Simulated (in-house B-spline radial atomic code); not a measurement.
Whole-atom quantities along the 32-electron series, configuration [Ar] 3d10 4s2 4p2. Computed with a radial B-spline atomic code at the basis-set limit: non-relativistic Hartree-Fock, average of the configuration, point nuclei.

This level leaves out relativity, spin-orbit splitting included, which matters for heavy ions.

```tsv
ion	Z	E/Z² (Eh)	Σ<r²> (bohr²)	n(0)/Z³ (bohr⁻³)	Lamb diamagnetic shielding (ppm)	repulsion over attraction
At53+	85	-2.6472	1.1462	0.72139	8653.27	0.076871
Rn54+	86	-2.6523	1.1135	0.72169	8764.23	0.076048
Fr55+	87	-2.6573	1.0822	0.72198	8875.2	0.075243
Ra56+	88	-2.6623	1.0522	0.72227	8986.16	0.074454
Ac57+	89	-2.6671	1.0235	0.72255	9097.13	0.073681
Th58+	90	-2.6718	0.99589	0.72282	9208.09	0.072924
Pa59+	91	-2.6764	0.96942	0.72309	9319.05	0.072182
U60+	92	-2.6809	0.944	0.72336	9430.01	0.071454
Np61+	93	-2.6854	0.91958	0.72362	9540.97	0.070741
Pu62+	94	-2.6897	0.89609	0.72387	9651.93	0.070042
Am63+	95	-2.694	0.8735	0.72412	9762.89	0.069356
Cm64+	96	-2.6982	0.85176	0.72437	9873.85	0.068683
Bk65+	97	-2.7023	0.83082	0.72461	9984.8	0.068023
Cf66+	98	-2.7063	0.81065	0.72484	10095.8	0.067375
Es67+	99	-2.7103	0.79121	0.72507	10206.7	0.066739
Fm68+	100	-2.7142	0.77246	0.7253	10317.7	0.066115
Md69+	101	-2.718	0.75438	0.72552	10428.6	0.065503
No70+	102	-2.7217	0.73693	0.72574	10539.6	0.064901
Lr71+	103	-2.7254	0.72007	0.72596	10650.5	0.06431
Rf72+	104	-2.729	0.7038	0.72617	10761.5	0.06373
Db73+	105	-2.7325	0.68807	0.72638	10872.4	0.06316
Sg74+	106	-2.736	0.67286	0.72658	10983.4	0.0626
```

**Question.** With what power of Z does the column «Σ<r²> (bohr²)» change over this range?

**Answer.** A fit of the logarithm of its size against log Z from Z = 85 to 106 has slope -2.41. Unscreened non-relativistic hydrogenic orbitals would give -2.

Timing: 22 timed runs behind this took 0.04 to 0.15 s of wall time each (median 0.06 s), on one thread (processor not recorded).
